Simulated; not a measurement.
Reaction (redistribution): `O[BH][SnH2][F]` + `BCSCF` → `BCSBO` + `F[CH2][SnH2][F]`

Program: an electronic-structure code. Geometries: PBE0-D4/def2-TZVP. ΔE: electronic, gas phase. CCSD(T)/CBS adds triple-zeta CCSD(T) − MP2 to the extrapolated MP2 energy (def2 sets, frozen cores). DFT in def2-TZVPP. B3LYP here is the variant with VWN-RPA as its local correlation; programs differ in this. Elements past krypton have def2 core potentials. For Sn outer-core shells are correlated without core-valence functions, which leaves a few kJ/mol of doubt a bond. Each species was taken in one conformer, which may not be the lowest. Close contacts that the SMILES don't draw, and that count in the energies: S···B 2.14 Å in `BCSBO`.

CCSD(T)/CBS gives -92.0 kJ/mol.

(1) Another level gave -95.6 kJ/mol. Which?
A. ωB97M-V/def2-TZVPP
B. B3LYP-D4/def2-TZVPP
C. r2SCAN/def2-TZVPP
D. MP2/def2-TZVPP

Largest T1 diagnostic among the species: 0.015.

## Answers

(1) C. r2SCAN -95.6, ωB97M-V -89.3, B3LYP-D4 -85.3, MP2/def2-TZVPP -102.1 kJ/mol.

In def2-TZVPP, CCSD(T) changes the Hartree–Fock value by −27.0 kJ/mol (the triples alone add −5.8 kJ/mol) and MP2 changes it by −34.6 kJ/mol. The D4 term adds −4.1 kJ/mol with B3LYP and −2.0 kJ/mol with PBE0; it sums over pairs of atoms, weighted by their polarisabilities, and B3LYP, whose exchange is more repulsive, gets the larger term.

CCSD(T)/CBS has its own doubt, a few kJ/mol and more with outer-core shells, so smaller differences from it don't rank the levels.

Wall times of runs on species here (8 to 11 atoms): PBE0-D4/def2-TZVPP single point (4 runs), 1.2 to 3 s each on 2 to 4 threads; B97M-V/def2-TZVPP single point (2 runs), 3.7 to 7 s each on 2 threads; PBE0-D4/def2-TZVP relaxation (4 runs), 30 to 44 s each on 2 to 4 threads; CCSD(T)/def2-TZVPP single point (4 runs), 48 s to 2.1 min each on 2 to 4 threads. They ran on various AMD EPYC and Arm Neoverse processors. The hosts were shared, and the program was a development build.
